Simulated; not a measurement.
**Two structures, one formula**

The two ends of one reaction step of C2H10SSi, singlet (PBE0-D4/def2-TZVP).

A:

Si1  (-0.445, -0.584, -0.849)
C2  (0.809, -1.640, 0.051)
H3  (-0.857, -1.254, -2.116)
H4  (-1.678, -0.458, -0.013)
C5  (0.229, 1.120, -1.220)
H6  (-0.740, 2.337, 2.410)
S7  (-0.389, 1.123, 2.862)
H8  (1.113, -1.160, 0.985)
H9  (1.703, -1.783, -0.562)
H10  (0.402, -2.625, 0.287)
H11  (-0.516, 1.742, -1.721)
H12  (1.106, 1.056, -1.869)
H13  (0.528, 1.619, -0.295)
H14  (-1.265, 0.508, 2.051)
(Å)

B:

```xyz
14
angstrom
Si -1.4395 0.6064 -0.3296
C 1.6817 -1.7248 0.7038
H -1.3812 -0.8746 -0.4468
H -2.7763 1.0514 -0.8068
C -0.0760 1.4187 -1.3047
H 1.1403 -0.9700 1.2740
S -1.1555 1.1942 1.7140
H 2.5784 -2.0201 1.2481
H 1.9666 -1.3199 -0.2675
H 1.0422 -2.5948 0.5568
H -0.1578 1.1527 -2.3613
H 0.9025 1.0953 -0.9444
H -0.1341 2.5060 -1.2206
H -2.1910 0.4796 2.1849
```

Basis: def2-TZVPP; cores frozen in the correlated methods. B3LYP uses VWN-RPA correlation.

Task: Which structure is lower at CCSD(T), and by how much? (An estimate is asked for; the value comes from the calculation.)

Result: The calculation gives: B, by 14.52 kcal/mol (electronic energy, against the other). By their contacts, A is a complex of C₂H₈Si (C[SiH2]C) + H₂S and B is a complex of CH₆SSi ([CH3][SiH2][SH]) + CH₄.

All methods give the same order:

```csv
method,E(B) − E(A) (kcal/mol)
SPW92,-13.56
PBE-D4,-15.20
BLYP-D4,-14.96
r2SCAN-D4,-15.70
B97M-V,-15.39
PBE0-D4,-15.38
B3LYP-D4,-15.11
r2SCAN0-D4,-15.70
BHLYP-D4,-15.45
CAM-B3LYP-D4,-14.44
wB97X-V,-14.83
wB97M-V,-14.61
B2PLYP,-15.30
PBE-QIDH,-15.59
RPA on PBE,-13.94
HF,-16.01
MP2,-15.48
CCSD,-14.44
CCSD(T),-14.52
```

The T1 diagnostic stays at or below 0.010.

Labels in which every atom is bracketed show which atoms are joined, not bond orders.

For scale, one of the runs: CCSD(T)/def2-TZVPP, 286 basis functions, launched by `dft run in.yaml --threads 8 --pin off --events-out ev --progress --plain --max-ram 19148MiB`. Time: 88 s of wall clock on 8 CPU threads of an Arm Neoverse V2; the host was shared. Peak host memory: 8.2 GiB.
